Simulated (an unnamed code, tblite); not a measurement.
Cost and result up the ladder for cis-Ti(OMe)2(fmdMe)2 (C₈H₂₀N₄O₂Ti) (35 atoms). Charge 0, multiplicity 1. Geometry: PBE-D4/def2-SVP.

```xyz
35

Ti   -0.2625    0.5932    0.2335
O    -0.6562    1.4745   -1.2938
C    -0.8098    1.3245   -2.6666
H    -0.2836    2.1417   -3.2131
H    -1.8855    1.3698   -2.9596
H    -0.3903    0.3542   -3.0221
O    -0.7117    1.8771    1.4120
C    -1.1621    3.1972    1.3881
H    -1.3563    3.5334    0.3416
H    -0.4113    3.8829    1.8453
H    -2.1061    3.3009    1.9711
N     1.0439   -0.8361   -1.0131
C     1.1379   -2.0460   -1.7721
C     2.0814   -0.2864   -0.4257
N     1.7967    0.7377    0.3875
C     2.7845    1.4718    1.1258
H     0.5990   -2.8842   -1.2691
H     2.1933   -2.3777   -1.9253
H     0.6708   -1.9380   -2.7772
H     3.1333   -0.6534   -0.5616
H     2.8277    2.5402    0.8136
H     3.8042    1.0424    0.9896
H     2.5590    1.4662    2.2151
N    -1.8617   -0.7810    0.0806
C    -2.9728   -1.1285   -0.7567
C    -1.2965   -1.6194    0.9447
N    -0.2233   -1.1347    1.5426
C     0.6384   -1.9099    2.3813
H    -3.8075   -0.4008   -0.6509
H    -3.3744   -2.1396   -0.5133
H    -2.6903   -1.1353   -1.8340
H    -1.6868   -2.6548    1.1261
H     1.6372   -2.0562    1.9064
H     0.2200   -2.9215    2.5948
H     0.8214   -1.4040    3.3546
```

The unnamed code on 2 threads of AMD EPYC 7R13 on a shared host and a share (18 GiB) of an NVIDIA H100 80GB HBM3; xTB runs through tblite. Times are rough, summed over both states, and most runs start from the orbitals of an earlier one. PBE0-D4/def2-TZVP serves as the yardstick here, not as an exact answer. The other state is a doublet.

The xTB rows come from tblite. HSE06 is defined as in plane-wave codes, on full-range PBE exchange. Single mean-field runs in def2-TZVP are fitted with def2-universal-jkfit.

Raw xTB energies of ions are shifted by several eV.

```csv
level,functions,wall time,vertical IE (eV),difference from PBE0-D4/def2-TZVP (eV)
GFN2-xTB,85,-,11.47,4.35
GFN1-xTB,105,-,12.27,5.16
PBE-D4/def2-TZVP,599,9.8 s,6.79,-0.32
PBE0-D4/def2-TZVP,599,11 s,7.12,0.00
HSE06-D4/def2-TZVP (with forces),599,15 s,7.09,-0.03
```
